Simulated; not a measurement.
`OCBBr` + `[F][AlH][F]` → `OCBF` + `[F][AlH][Br]`  (redistribution)

Gas-phase electronic energies from the program, PBE0-D4/def2-TZVP geometries. CBS: MP2 limit from def2 TZ/QZ plus the TZ coupled-cluster correction, frozen cores. This one scheme is used for every species. DFT in def2-TZVPP. For Br outer-core shells are correlated without core-valence functions, which leaves a few kJ/mol of doubt a bond. Scalar relativity is left out up to krypton. One conformer a species, not always the lowest.

CCSD(T)/CBS gives -23.8 kJ/mol.

**Question.** Another level gave -31.9 kJ/mol. Which?
A. ωB97X-V/def2-TZVPP
B. CCSD(T)/def2-TZVPP
C. MP2/def2-TZVPP
D. HF/def2-TZVPP

**Answer.** A. ωB97X-V -31.9, MP2/def2-TZVPP -20.0, CCSD(T)/def2-TZVPP -25.3, HF/def2-TZVPP -49.5 kJ/mol.

Largest T1 diagnostic among the species: 0.013.

From PBE to PBE0 (25 % exact exchange), in def2-TZVPP and without D4, ΔE moves by −4.9 kJ/mol. In def2-TZVPP, CCSD(T) changes the Hartree–Fock value by +24.2 kJ/mol (the triples alone add +2.9 kJ/mol) and MP2 changes it by +29.5 kJ/mol. The D4 term adds +3.2 kJ/mol with B3LYP and +1.7 kJ/mol with PBE0; it sums over pairs of atoms, weighted by their polarisabilities, and B3LYP, whose exchange is more repulsive, gets the larger term.

B3LYP here is the variant with VWN-RPA as its local correlation; programs differ in this.

CCSD(T)/CBS has its own doubt, a few kJ/mol and more with outer-core shells, so smaller differences from it don't rank the levels.

Wall times of runs on species here (4 to 8 atoms): PBE0-D4/def2-TZVPP single point (4 runs), 0.6 to 4 s each; wB97X-V/def2-TZVPP single point (4 runs), 1.5 to 11 s each; PBE0-D4/def2-TZVP relaxation (4 runs), 4.5 to 39 s each; PBE0-D4/def2-TZVP vibrational analysis (3 runs), 14 s to 2.4 min each. They ran on 2 threads of AMD EPYC 7R13 or Arm Neoverse V1 (where recorded). Some hosts were shared, so the times are rough. The program was a development build.
